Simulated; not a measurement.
Question: Neutral copernicium, configuration [Rn] 5f14 6d10 7s2 (a chosen configuration; the ground configuration is not known). All-electron calculation, Dirac Kohn-Sham, LB94 model potential, spin-unpolarised, spherical densities, finite nucleus; Fermi nuclear charge, rms radius 6.07 fm (estimated from 0.836 A^(1/3) + 0.57 fm). Program: a radial shooting solver on a logarithmic mesh with Libxc functionals.

Spin-orbit splittings of the eigenvalues, e(l+1/2) - e(l-1/2), with zeta = 2 splitting/(2l+1) and mean radii in bohr:

| shell | occ. | splitting (eV) | zeta (eV) | <r> j=l-1/2 | <r> j=l+1/2 |
|---|---|---|---|---|---|
| 2p | 6 | 10920 | 7280 | 0.03112 | 0.04453 |
| 3p | 6 | 2636 | 1757 | 0.09840 | 0.1223 |
| 3d | 10 | 450.4 | 180.2 | 0.1042 | 0.1107 |
| 4p | 6 | 747.6 | 498.4 | 0.2243 | 0.2679 |
| 4d | 10 | 120.8 | 48.33 | 0.2592 | 0.2707 |
| 4f | 14 | 35.62 | 10.18 | 0.2499 | 0.2553 |
| 5p | 6 | 215.7 | 143.8 | 0.4592 | 0.5466 |
| 5d | 10 | 30.23 | 12.09 | 0.5782 | 0.6042 |
| 5f | 14 | 6.366 | 1.819 | 0.7013 | 0.7182 |
| 6p | 6 | 45.60 | 30.40 | 0.9847 | 1.224 |
| 6d | 10 | ? | ? | 1.645 | 1.798 |

Estimate the 6d splitting.

Answer: 3.327 eV (zeta = 1.331 eV).

The run behind this needed 5.4 s of wall time on one thread (processor not recorded).
